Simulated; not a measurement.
Consider the cleavage of the B–Si bond: `CB[SiH]1C[SiH2]1` + `[SiH3]S` → `CBS[SiH3]` + `C1[SiH2][SiH2]1`.

Gas-phase electronic energies from the program, PBE0-D4/def2-TZVP geometries. CCSD(T)/CBS is the MP2 limit (def2-TZVPP, def2-QZVPP) plus CCSD(T) − MP2 in def2-TZVPP, frozen cores. Each species was taken in one conformer, which may not be the lowest.

```
           species  CCSD(T)/CBS(def2) energy (Eh)
`CB[SiH]1C[SiH2]1`                     -684.43541
         `[SiH3]S`                     -689.27336
       `CBS[SiH3]`                     -753.96029
 `C1[SiH2][SiH2]1`                     -619.77066
```

Problem. Work out ΔE.

Solution. ΔE = (-753.96029) + (-619.77066) − (-684.43541) − (-689.27336) = -0.02218 Eh = -13.9 kcal/mol.

Largest T1 diagnostic among the species: 0.013.

In def2-TZVPP, CCSD(T) changes the Hartree–Fock value by +14.3 kcal/mol (the triples alone add +2.2 kcal/mol) and MP2 changes it by +14.9 kcal/mol. The D4 term adds +1.3 kcal/mol with B3LYP and +0.7 kcal/mol with PBE0; it sums over pairs of atoms, weighted by their polarisabilities, and B3LYP, whose exchange is more repulsive, gets the larger term.

B3LYP here is the variant with VWN-RPA as its local correlation; programs differ in this.

Wall-clock times of runs on species here (6 to 14 atoms): PBE0-D4/def2-TZVPP single point (4 runs), 2.4 to 4.8 s each; CCSD(T)/def2-TZVPP single point (4 runs), 8 s to 14 min each. They ran on 2 to 4 threads of AMD EPYC 7B13 or Arm Neoverse V1 (where recorded). Some hosts were shared, and the program was a development build.
